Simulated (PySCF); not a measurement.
# Shifts of the heteroatoms

Geometry:
```tsv
atom	x (Å)	y (Å)	z (Å)
C1	2.397	-1.235	0.827
O2	1.136	-0.946	0.273
Si3	0.619	0.271	-0.647
C4	-1.265	0.193	-0.623
C5	-1.768	-0.886	-1.585
Si6	-2.014	-0.063	1.129
C7	1.226	1.926	0.197
F8	1.088	1.909	1.541
F9	0.601	3.043	-0.224
F10	2.546	2.138	-0.024
H11	2.252	-2.001	1.588
H12	2.835	-0.348	1.285
H13	3.071	-1.607	0.056
H14	1.270	0.341	-1.960
H15	-1.631	1.157	-0.989
H16	-1.407	-1.865	-1.282
H17	-1.423	-0.698	-2.600
H18	-2.856	-0.914	-1.599
H19	-1.589	-1.358	1.660
H20	-1.622	1.033	2.011
H21	-3.474	-0.073	0.966
```

No solvent, one conformer, rapidly exchanging positions averaged, relativity neglected. Geometry from GFN2-xTB; shieldings: GIAO PBE0/pcSseg-1; PySCF 2.14.0 with density-fitted response routines.

Q: Where does 19F resonate?

A: 
| atoms | environment | σ (ppm) | δ (ppm) |
| --- | --- | --- | --- |
| F8/F9/F10 | fluorine of a CF3 group | 248.7 | -63.7 |

Shieldings were converted by a linear fit to measured shifts: 19F (scatter 6.0 ppm rms, 7.0 ppm with the 5 outliers that the fit left out vs CFCl3, solution or neat liquid, with a term for F on sp3 carbon). A few per cent of atoms miss by over 2 rms, more outside the fitted compound classes.

On a 500 MHz spectrometer 19F resonates near 470.5 MHz, so 1 ppm is 470.5 Hz.

Q: Predict the 29Si NMR data.

A: 
| atoms | environment | σ (ppm) | δ (ppm) |
| --- | --- | --- | --- |
| Si3 | silicon bonded to 2 C, O, H | 364.5 | -19.6 |
| Si6 | silicon bonded to C, 3 H | 414.7 | -60.9 |

Shieldings were converted by a linear fit to measured shifts: 29Si (scatter 8.9 ppm rms, 25.8 ppm with the 6 outliers that the fit left out vs TMS, solution or neat liquid). Occasional misses reach two or three times the rms, and more in compound classes unlike the fitted ones.

On a 400 MHz spectrometer 29Si resonates near 79.5 MHz, so 1 ppm is 79.5 Hz.

Q: Where does 17O resonate?

A: 
```
atoms             environment  σ (ppm)  δ (ppm)
   O2  oxygen bonded to C, Si    333.0    -36.6
```

Shieldings were converted by a linear fit to measured shifts: 17O: δ = 266.70 − 0.911σ (rms 10.7 ppm, 155 shifts, 12.2 ppm with the 3 outliers that the fit left out vs liquid water, solution or neat liquid). A few per cent of atoms miss by over 2 rms, more outside the fitted compound classes.

On a 600 MHz spectrometer 17O resonates near 81.3 MHz, so 1 ppm is 81.3 Hz.

Cost: the PBE0/pcSseg-1 NMR shielding run behind this (21 atoms in its input) needed 2.5 min (wall time) on one thread of AMD EPYC 7571, with a peak memory of 1.1 GiB. The host was shared with other jobs, which can slow a run.
